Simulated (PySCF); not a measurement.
# Computed properties of Si(F)(H)2(NHMe) (CH6FNSi), SMILES CN[SiH2]F

CH6FNSi, SMILES CN[SiH2]F. The structure is a stationary point at PBE0-D3(BJ)/def2-SVP. The values are those of a single conformer. All values are computed for the isolated molecule unless a solvent is named; none is compared with measurement here.

**Structure.** All 24 harmonic modes at PBE0-D3(BJ)/def2-SVP (PySCF) are real, so it is a minimum. With heavy atoms numbered as in [SiH2:1]([F:2])[NH:3][CH3:4], the shortest bond between them is N3–C4 at 1.445 Å and the longest Si1–N3 at 1.707 Å.

**Vibrations.** The strongest infrared lines (harmonic, unscaled, degenerate partners summed) lie at 970 cm⁻¹ (285 km/mol, H 67 %, Si 26 %), 2278 cm⁻¹ (159 km/mol, H 96 %), 925 cm⁻¹ (144 km/mol, H 89 %, Si 10 %). The softest mode is at 102 cm⁻¹ and the zero-point energy is 47.2 kcal/mol.

**Electronic structure.** ωB97X/def2-TZVP (PySCF) places the frontier levels at -9.78 and 2.72 eV, a gap of 12.50 eV, and gives a dipole moment of 2.17 D and a mean polarisability of 44.4 bohr³.

**Excitations.** TDA-PBE0/def2-SVPD (PySCF) has S1 at 6.42 eV (193 nm, f = 0.006, weak); the most intense of the 10 singlets computed lies at 7.42 eV (f = 0.09). T1 (TDA) is at 6.11 eV, 0.31 eV under S1. No vertical singlet excitation falls in the visible range (under 3.1 eV).

**NMR.** GIAO shifts at PBE0/pcSseg-1 (PySCF) (non-relativistic, atoms alike by connectivity averaged): ¹³C at 34.3 ppm against TMS; ¹H from 1.4 to 4.9 ppm against TMS; ²⁹Si at -20.5 ppm against TMS; ¹⁹F at -162.2 ppm against CFCl3.
